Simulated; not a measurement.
Reactions of `N[SiH]([SiH3])[SiH3]`.

Gas-phase electronic energies from the program, PBE0-D4/def2-TZVP geometries. CCSD(T)/CBS adds triple-zeta CCSD(T) − MP2 to the extrapolated MP2 energy (def2 sets, frozen cores). This one scheme is used for every species. Elements past krypton have def2 core potentials. For Sn outer-core shells are correlated without core-valence functions, which leaves a few kJ/mol of doubt a bond. One conformer a species, not always the lowest.

Q: Order these by ΔE at CCSD(T)/CBS, lowest first. (An estimate is asked.)
A. `N[SiH]([SiH3])[SiH3]` + `O[Si](O)(F)O[SiH3]` → `O[Si](F)(O[SiH3])O[SiH3]` + `N[SiH2][SiH3]`
B. `N[SiH]([SiH3])[SiH3]` + `[SiH3]N[SiH2]Cl` → `[SiH3][SiH2][SiH3]` + `N[SiH](Cl)N[SiH3]`
C. `N[SiH]([SiH3])[SiH3]` + `[SnH4]` → `N[SiH]([SiH3])[SnH3]` + SiH₄
D. `N[SiH]([SiH3])[SiH3]` + `[CH3][Al]([F])[SH]` → `[CH3][Al]([F])[S][SiH3]` + `N[SiH2][SiH3]`
E. `N[SiH]([SiH3])[SiH3]` + `BO[SiH2]F` → `BO[SiH](N)[SiH3]` + `F[SiH2][SiH3]`
F. `N[SiH]([SiH3])[SiH3]` + `[O]1[AlH][SiH2]1` → `[SiH3][SiH]1[O][AlH]1` + `N[SiH2][SiH3]`

A: A (-24.1 kcal/mol), D (-13.9 kcal/mol), B (-9.6 kcal/mol), C (-7.3 kcal/mol), F (-0.5 kcal/mol), E (+2.5 kcal/mol).

Largest T1 diagnostic: 0.016, for `[SiH3][SiH]1[O][AlH]1`.

Wall-clock times of runs on species here: PBE0-D4/def2-TZVP vibrational analysis (12 runs), 9 s to 3.5 min each. They ran on 2 to 4 threads of various AMD EPYC, Arm Neoverse and Intel Xeon processors (where recorded). Some shared hosts; development build.
